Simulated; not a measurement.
One start relaxed at several levels (unnamed code in def2-TZVP with def2 ECPs; no orbitals frozen; the program runs unrestricted): RuH4, multiplicity 5.

```xyz
5

Ru    -0.0053     0.0070    -0.0288
H      1.7931     0.0346    -0.0202
H     -0.0227     1.7256     0.0079
H     -1.7459    -0.0036    -0.0040
H     -0.0193    -1.7636     0.0451
```
Charge 0, spin multiplicity 5.

CCSD(T) started from a stationary point reached with PBE0/def2-TZVP with def2 ECPs. Saddle points are followed down their imaginary modes. Bonds are judged by distance (1.2 times the sum of covalent radii, 1.32 for bridging hydrogen, 1.5 where pieces are held stiffly; atoms across a flat four-ring of two O, N, S or halogen bridges, and doubly bridged s-block atoms, are not joined).

The multiplicity alone is fixed; the levels may sit in different spatial states.

```
level               first stationary point  lowering from it (kcal/mol)                                                   final structure  point group  Ru–H bonds (Å)  lowest mode (cm⁻¹)  rough cost (core-s, shared machine)
------------  ----------------------------  ---------------------------  ----------------------------------------------------------------  -----------  --------------  ------------------  -----------------------------------
PBE           first-order saddle, 94i cm⁻¹                          1.4  same bonds, four-coordinate with largest angles of 141° and 130°           Cs  1.620 to 1.684                 453                                  100
r2SCAN                             minimum                          0.0  same bonds, four-coordinate with largest angles of 137° and 137°           Cs  1.634 to 1.660                 209                                  100
B3LYP (VWN5)                       minimum                          0.0  same bonds, four-coordinate with largest angles of 141° and 132°           Cs  1.616 to 1.686                 428                                   80
PBE0                               minimum                          0.0  same bonds, four-coordinate with largest angles of 141° and 129°           Cs  1.605 to 1.675                 380                                   90
CCSD(T)            not tested (no Hessian)                          0.0  same bonds, four-coordinate with largest angles of 142° and 132°           Cs  1.606 to 1.668                   -      1000 (from a pre-relaxed start)
```

Spin–orbit coupling is left out, which matters for heavy atoms.
PBE: At this level the state lies 56.8 kcal/mol above the end found at multiplicity 1.
PBE: At the end point <S²> = 6.00.
r2SCAN: At this level the state lies 48.4 kcal/mol above the end found at multiplicity 1.
r2SCAN, B3LYP (VWN5), PBE0: At the end point <S²> = 6.01.
B3LYP (VWN5): At this level the state lies 51.5 kcal/mol above the end found at multiplicity 1.
PBE0: At this level the state lies 50.5 kcal/mol above the end found at multiplicity 1.
CCSD(T): At this level the state lies 48.5 kcal/mol above the end found at multiplicity 1.
CCSD(T): At the end point <S²> of the reference = 6.06.
CCSD(T): Frozen orbitals beyond the core potentials: 0.
